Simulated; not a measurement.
Valence configurations of U I (all share [Rn]). Calculated with a radial shooting solver on a logarithmic mesh with Libxc functionals: scalar-relativistic Kohn-Sham, BLYP, spin-polarised, spherical densities, point nucleus; open shells are filled with parallel spins first (spin-orbit coupling, left out, can overturn this in heavy ions). Energies are relative to 5f3 6d1 7s2; eigenvalues in eV for spin up.

valence              E (eV)  moment (Bohr magnetons)   e(5f)   e(6d)   e(7p)   e(7s)
5f3 6d1 7s2           0.000                        4  -3.680  -2.440       -  -4.266
5f3 6d1 7p2           6.108                        6  -6.200  -4.500  -2.352       -
5f2.5 6d1 7s2 7p0.5   1.855                        4  -6.348  -3.719  -1.579  -5.132
5f4 6d1 7s1           1.256                        6  -0.572  -1.470       -  -3.779
5f3 6d2 7s1           1.156                        6  -2.773  -2.070       -  -4.117
5f4 7s2              -0.369                        4  -1.110       -       -  -3.793
5f3 6d1 7s1 7p1       2.542                        6  -4.960  -3.586  -1.824  -5.304
5f3.5 6d2 7s0.5       2.108                        6  -1.311  -1.598       -  -3.825
5f3 6d3               3.246                        6  -2.124  -1.716       -       -
5f3 6d0.5 7s2 7p0.5   0.771                        4  -4.875  -3.260  -1.517  -4.902

NIST lists [Rn] 5f3 6d1 7s2 as the ground configuration; this level of theory puts 5f4 7s2 lower, by 0.369 eV. The energies are those of spherical high-spin densities, not of single terms.

Time and hardware: 10 timed runs behind this took 0.35 to 0.57 s of wall time each (median 0.37 s), on one thread (processor not recorded).
